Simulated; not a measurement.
Values are calculated unless marked as measured or tabulated.
Pu12+, configuration [Hg] 6p2.

Level of theory: Dirac Kohn-Sham, relativistic LDA (MacDonald-Vosko exchange, VWN5 correlation), spin-unpolarised, spherical densities, finite nucleus; open shells fill j = l - 1/2 first; Fermi nuclear charge, rms radius 5.8948 fm (a radial shooting solver on a logarithmic mesh with Libxc functionals).

Energy parts (hartree):
| part | energy |
|---|---|
| total | -29546.1693 |
| kinetic | 36383.4724 |
| electron-nucleus | -75916.9625 |
| Hartree | 10388.9005 |
| exchange-correlation | -401.5796 |

Orbitals (lengths in bohr, moments of r in powers of bohr; <r^-3> diverges for s and p1/2; r(max) is where P^2 peaks):
orbital  occ.  eigenvalue (hartree)    r(max)  <r^-3>      <r^2>  small-component weight
1s1/2       2             -4450.434  0.007868       -  0.0002491                1.33e-01
2s1/2       2             -844.8368   0.04724       -   0.003653                3.14e-02
2p1/2       2             -816.7475   0.03350       -   0.002502                3.16e-02
2p3/2       4             -662.6989   0.04265   37800   0.003662                2.65e-02
3s1/2       2             -220.4775    0.1333       -    0.02360                1.08e-02
3p1/2       2             -207.4485    0.1232       -    0.02112                1.08e-02
3p3/2       4             -171.7015    0.1413    9470    0.02719                9.32e-03
3d3/2       4             -150.8423    0.1083    1694    0.02031                9.22e-03
3d5/2       6             -143.6258    0.1131    1289    0.02192                8.85e-03
4s1/2       2             -62.29403    0.2961       -     0.1087                3.98e-03
4p1/2       2             -56.33359    0.2915       -     0.1080                3.89e-03
4p3/2       4             -46.87772    0.3265    2535     0.1349                3.30e-03
4d3/2       4             -37.31444    0.3135   428.1     0.1331                3.10e-03
4d5/2       6             -35.57383    0.3235   316.8     0.1416                2.96e-03
4f5/2       6             -22.93891    0.2728   79.70     0.1327                2.63e-03
4f7/2       8             -22.47320    0.2772   74.40     0.1368                2.57e-03
5s1/2       2             -19.49416    0.6092       -     0.4528                1.34e-03
5p1/2       2             -17.10395    0.6242       -     0.4857                1.25e-03
5p3/2       4             -14.72148    0.6942   641.2     0.5998                1.05e-03
5d3/2       4             -11.13958    0.7401   93.89     0.7192                8.75e-04
5d5/2       6             -10.76279    0.7619   69.10     0.7610                8.34e-04
5f5/2       0              -6.71264    0.8882   11.98      1.151                5.51e-04
5f7/2       0              -6.64437    0.8999   11.19      1.178                5.40e-04
6s1/2       2              -8.04311     1.211       -      1.724                4.47e-04
6p1/2       2              -7.16829     1.278       -      1.935                4.06e-04
6p3/2       0              -6.51606     1.404   180.4      2.299                3.57e-04
7s1/2       0              -4.39567     2.169       -      5.029                2.10e-04

The highest occupied level is 6p1/2 at -195.06 eV. The electron density at the nucleus is 7.115e+06 e/bohr^3. For comparison, the ionisation energy in NIST's Atomic Spectra Database is 200 eV (theoretical). In exact Kohn-Sham theory the highest level is minus the ionisation energy; the functional's error, spin-orbit coupling or QED terms that a run lacks, the filling of open shells and the uncertainty of a tabulated value can all part the two.

Beside tabulated values, note that spin-unpolarised runs miss the spin-polarisation part of the exchange energy of open shells.

The run behind this took 0.17 s (wall time) on one thread (processor not recorded).
